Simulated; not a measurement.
Results of a calculation; reference values are marked as such.
Species: the astatine ion At4+. Configuration: [Hg] 7s1 (not the ground configuration). Level of theory: Dirac Kohn-Sham, B86b exchange with PBE correlation, spin-unpolarised, spherical densities, point nucleus (a radial shooting solver on a logarithmic mesh with Libxc functionals).

Radial electron density D(r) = 4 pi r^2 rho(r):

```
   r/bohr * D(r) (the largest magnitude, 156, reaches the edge; | marks zero)
 0.002419 |                *
 0.003305 |                       *
 0.004515 |                               *
 0.006168 |                                      *
 0.008427 |                                           *
  0.01151 |                                           *
  0.01573 |                                        *
  0.02149 |                                      *
  0.02935 |                                            *
   0.0401 |                                                      *
  0.05479 |                                                      *
  0.07485 |                                             *
   0.1023 |                                                *
   0.1397 |                                                    *
   0.1908 |                                     *
   0.2607 |                                *
   0.3562 |                                   *
   0.4866 |                     *
   0.6648 |           *
   0.9082 |        *
    1.241 |    *
    1.695 | *
    2.316 *
    3.163 *
    4.322 *
    5.904 *
    8.066 *
```

D(r) has 4 maxima, at r = 0.0101, 0.0471, 0.131, 0.331 bohr, and minima at 0.0202, 0.0837, 0.237 bohr, inside which lie 2.04, 11.02, 30.14 electrons.

The run behind this took 0.25 s on one thread (processor not recorded).
